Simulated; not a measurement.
The numbers below are computed, except where a source is named.
Lv, 116 electrons, occupied as [Rn] 5f14 6d10 7s2 7p(up 2.5, down 1.5) (fractional occupations, a model configuration).

Code: a radial shooting solver on a logarithmic mesh with Libxc functionals. Model: scalar-relativistic Kohn-Sham, PBE, spin-polarised, spherical densities, point nucleus.

Energy parts (hartree):
| part | energy |
|---|---|
| total | -51906.9882 |
| kinetic | 73394.5018 |
| electron-nucleus | -142689.5712 |
| Hartree | 18123.0136 |
| exchange-correlation | -734.9324 |

Orbitals (lengths in bohr, moments of r in powers of bohr; <r^-3> diverges for s and p1/2; r(max) is where P^2 peaks):
\begin{tabular}{lrrrrrr}
orbital & occ. & eigenvalue (hartree) & <r^-3> & <1/r> & <r^2> & r(max) \\ \hline
1s up & 1 & -7888.074 & - & 215.9 & 0.0001203 & 0.004630 \\
1s down & 1 & -7888.073 & - & 215.9 & 0.0001203 & 0.004630 \\
2s up & 1 & -1637.900 & - & 50.55 & 0.001745 & 0.03146 \\
2s down & 1 & -1637.900 & - & 50.55 & 0.001745 & 0.03146 \\
2p up & 3 & -1179.704 & 138900 & 32.96 & 0.001945 & 0.03033 \\
2p down & 3 & -1179.704 & 138900 & 32.96 & 0.001945 & 0.03033 \\
3s up & 1 & -442.6357 & - & 17.59 & 0.01152 & 0.09219 \\
3s down & 1 & -442.6355 & - & 17.59 & 0.01152 & 0.09219 \\
3p up & 3 & -321.4194 & 37170 & 12.92 & 0.01457 & 0.1030 \\
3p down & 3 & -321.4193 & 37170 & 12.92 & 0.01457 & 0.1030 \\
3d up & 5 & -256.5792 & 3060 & 11.53 & 0.01255 & 0.08574 \\
3d down & 5 & -256.5790 & 3060 & 11.53 & 0.01255 & 0.08574 \\
4s up & 1 & -129.0521 & - & 7.603 & 0.05151 & 0.2051 \\
4s down & 1 & -129.0518 & - & 7.603 & 0.05151 & 0.2051 \\
4p up & 3 & -90.06488 & 10970 & 5.902 & 0.06802 & 0.2348 \\
4p down & 3 & -90.06462 & 10970 & 5.902 & 0.06802 & 0.2348 \\
4d up & 5 & -65.44164 & 855.4 & 5.254 & 0.07356 & 0.2379 \\
4d down & 5 & -65.44138 & 855.4 & 5.254 & 0.07356 & 0.2379 \\
4f up & 7 & -43.28510 & 200.7 & 4.880 & 0.06586 & 0.1998 \\
4f down & 7 & -43.28485 & 200.7 & 4.880 & 0.06586 & 0.1998 \\
5s up & 1 & -34.98907 & - & 3.598 & 0.1962 & 0.4073 \\
5s down & 1 & -34.98858 & - & 3.598 & 0.1962 & 0.4073 \\
5p up & 3 & -21.94374 & 3220 & 2.842 & 0.2725 & 0.4752 \\
5p down & 3 & -21.94331 & 3220 & 2.842 & 0.2725 & 0.4752 \\
5d up & 5 & -12.84568 & 224.9 & 2.434 & 0.3460 & 0.5213 \\
5d down & 5 & -12.84513 & 224.9 & 2.434 & 0.3460 & 0.5213 \\
6s up & 1 & -7.14421 & - & 1.671 & 0.7756 & 0.7941 \\
6s down & 1 & -7.14295 & - & 1.670 & 0.7756 & 0.7941 \\
5f up & 7 & -4.61354 & 40.54 & 2.019 & 0.4734 & 0.5661 \\
5f down & 7 & -4.61279 & 40.54 & 2.019 & 0.4734 & 0.5660 \\
6p up & 3 & -3.46159 & 710.9 & 1.262 & 1.233 & 0.9740 \\
6p down & 3 & -3.46052 & 710.9 & 1.263 & 1.232 & 0.9741 \\
6d up & 5 & -0.96766 & 33.25 & 0.9201 & 2.260 & 1.215 \\
6d down & 5 & -0.96349 & 33.45 & 0.9227 & 2.243 & 1.215 \\
7s up & 1 & -0.81514 & - & 0.6666 & 4.225 & 1.724 \\
7s down & 1 & -0.80207 & - & 0.6705 & 4.185 & 1.718 \\
7p up & 2.5 & -0.19953 & 65.00 & 0.4139 & 10.57 & 2.505 \\
7p down & 1.5 & -0.17939 & 64.73 & 0.4119 & 10.82 & 2.498 \\
\end{tabular}

The highest occupied level is 7p down at -4.882 eV. Summed over all electrons, <r^2> = 97.08 bohr^2, which gives a Langevin (diamagnetic) susceptibility term of -76.9 x 10^-6 cm^3/mol. Spin moment in Bohr magnetons: 1.

The calculation behind this took 0.49 s on one thread (processor not recorded).
